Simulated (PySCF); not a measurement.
## 3-fluorophenylboronic acid (SMILES OB(O)c1cccc(F)c1)

Molfile (atoms numbered from 1):
```
C6H6BFO2
     RDKit          3D

 16 16  0  0  0  0  0  0  0  0999 V2000
    2.8587    0.5132    0.2563 O   0  0  0  0  0  0  0  0  0  0  0  0
    1.8721   -0.4119    0.0811 B   0  0  0  0  0  0  0  0  0  0  0  0
    2.2320   -1.7014   -0.1461 O   0  0  0  0  0  0  0  0  0  0  0  0
    0.3377   -0.0689    0.1300 C   0  0  0  0  0  0  0  0  0  0  0  0
   -0.1387    1.2402    0.2931 C   0  0  0  0  0  0  0  0  0  0  0  0
   -1.5048    1.5119    0.3332 C   0  0  0  0  0  0  0  0  0  0  0  0
   -2.4277    0.4757    0.2101 C   0  0  0  0  0  0  0  0  0  0  0  0
   -1.9552   -0.8218    0.0465 C   0  0  0  0  0  0  0  0  0  0  0  0
   -2.8344   -1.8164   -0.0746 F   0  0  0  0  0  0  0  0  0  0  0  0
   -0.5978   -1.1056    0.0050 C   0  0  0  0  0  0  0  0  0  0  0  0
    2.5314    1.3997    0.4300 H   0  0  0  0  0  0  0  0  0  0  0  0
    3.1895   -1.8069   -0.1506 H   0  0  0  0  0  0  0  0  0  0  0  0
    0.5596    2.0782    0.3880 H   0  0  0  0  0  0  0  0  0  0  0  0
   -1.8591    2.5375    0.4600 H   0  0  0  0  0  0  0  0  0  0  0  0
   -3.5042    0.6541    0.2374 H   0  0  0  0  0  0  0  0  0  0  0  0
   -0.2676   -2.1379   -0.1258 H   0  0  0  0  0  0  0  0  0  0  0  0
  1  2  1  0
  2  3  1  0
  2  4  1  0
  4  5  2  0
  5  6  1  0
  6  7  2  0
  7  8  1  0
  8  9  1  0
  8 10  2  0
 10  4  1  0
  1 11  1  0
  3 12  1  0
  5 13  1  0
  6 14  1  0
  7 15  1  0
 10 16  1  0
M  END
```

Computed, not measured: PySCF, quadratic response CAM-B3LYP/aug-cc-pVDZ first hyperpolarisability, Taylor convention, gas phase. Geometry: PBE0-D3(BJ)/def2-SVP.

(1) Give the tensor of the static β(0;0,0) in the axes of these coordinates.

## Answers

(1) In au, Taylor convention; rows are the first index (the induced dipole):
```tsv
	xx	yy	zz	xy	xz	yz
x	-149.3	-24.1	-3.6	-19.6	-2.4	-1.2
y	-19.6	-110.9	-37.2	-24.1	-1.2	-6.6
z	-2.4	-6.6	-15.1	-1.2	-3.6	-37.2
```
Norm of βᵢ = ⅓ Σⱼ (βᵢⱼⱼ + βⱼᵢⱼ + βⱼⱼᵢ): 245.0 au, hyper-Rayleigh value 92.6 au.

Cost: the PySCF run behind this (16 atoms in its input) took 87 s on one thread of Arm Neoverse V1, with a peak memory of 1.2 GiB. The host was shared with other jobs.
